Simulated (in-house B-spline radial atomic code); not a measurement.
Ionisation energies with and without relativity, with size and susceptibility from the Dirac run. Dirac energy differences include first-order Breit, QED and recoil terms. NIST's values go from ground level to ground level; the uncertainty of those that are theory runs from under 0.1 % in few-electron ions to several per cent in heavy many-electron ones. Computed with a B-spline radial code for spherical atoms: non-relativistic Hartree-Fock and Dirac-Hartree-Fock, averages of the configuration (point nuclei without relativity, finite nuclei with it).

For ions that NIST doesn't list, the configuration is carried over from the isoelectronic series.

```json
{"ion": "N5+", "configuration": "1s2", "configuration after": "1s1", "ionisation non-relativistic (eV)": "550.7", "ionisation Dirac Breit and QED (eV)": "550.8", "tabulated value (eV)": "552.0674", "tabulated kind": "tabulated theory", "radius at density 0.001 (bohr)": "0.9269", "diamagnetic susceptibility (10⁻⁶ cm³/mol)": "-0.10896"}
{"ion": "Al5+", "configuration": "[He] 2s2 2p4", "configuration after": "[He] 2s2 2p3", "ionisation non-relativistic (eV)": "194.2", "ionisation Dirac Breit and QED (eV)": "194.2", "tabulated value (eV)": "190.49", "tabulated kind": "semi-empirical", "radius at density 0.001 (bohr)": "1.71", "diamagnetic susceptibility (10⁻⁶ cm³/mol)": "-1.7974"}
{"ion": "Cl5+", "configuration": "[Ne] 3s2", "configuration after": "[Ne] 3s1", "ionisation non-relativistic (eV)": "94.7", "ionisation Dirac Breit and QED (eV)": "95.0", "tabulated value (eV)": "96.94", "tabulated kind": "semi-empirical", "radius at density 0.001 (bohr)": "2.589", "diamagnetic susceptibility (10⁻⁶ cm³/mol)": "-4.4757"}
{"ion": "Cr5+", "configuration": "[Ar] 3d1", "configuration after": "[Ne] 3s2 3p6", "ionisation non-relativistic (eV)": "?", "ionisation Dirac Breit and QED (eV)": "?", "tabulated value (eV)": "?", "tabulated kind": "measured", "radius at density 0.001 (bohr)": "?", "diamagnetic susceptibility (10⁻⁶ cm³/mol)": "?"}
{"ion": "Tc5+", "configuration": "[Kr] 4d2", "configuration after": "[Kr] 4d1", "ionisation non-relativistic (eV)": "?", "ionisation Dirac Breit and QED (eV)": "?", "tabulated value (eV)": "?", "tabulated kind": "tabulated theory", "radius at density 0.001 (bohr)": "?", "diamagnetic susceptibility (10⁻⁶ cm³/mol)": "?"}
{"ion": "Cn5+", "configuration": "[Rn] 5f14 6d5 7s2", "configuration after": "[Rn] 5f14 6d5 7s1", "ionisation non-relativistic (eV)": "-", "ionisation Dirac Breit and QED (eV)": "65.6", "tabulated value (eV)": "-", "tabulated kind": "-", "radius at density 0.001 (bohr)": "3.419", "diamagnetic susceptibility (10⁻⁶ cm³/mol)": "-38.696"}
```

**Question.** Fill in the row of Cr5+.

**Answer.** ionisation non-relativistic (eV): 89.9; ionisation Dirac Breit and QED (eV): 89.5; tabulated value (eV): 90.6349; radius at density 0.001 (bohr): 2.336; diamagnetic susceptibility (10⁻⁶ cm³/mol): -7.2041.

**Question.** Fill in the row of Tc5+.

**Answer.** ionisation non-relativistic (eV): 71.7; ionisation Dirac Breit and QED (eV): 71.0; tabulated value (eV): 72; radius at density 0.001 (bohr): 2.822; diamagnetic susceptibility (10⁻⁶ cm³/mol): -15.155.

Run times: 23 timed runs behind this took 0.01 to 2.1 s of wall time each (median 0.18 s), on one thread (processor not recorded).
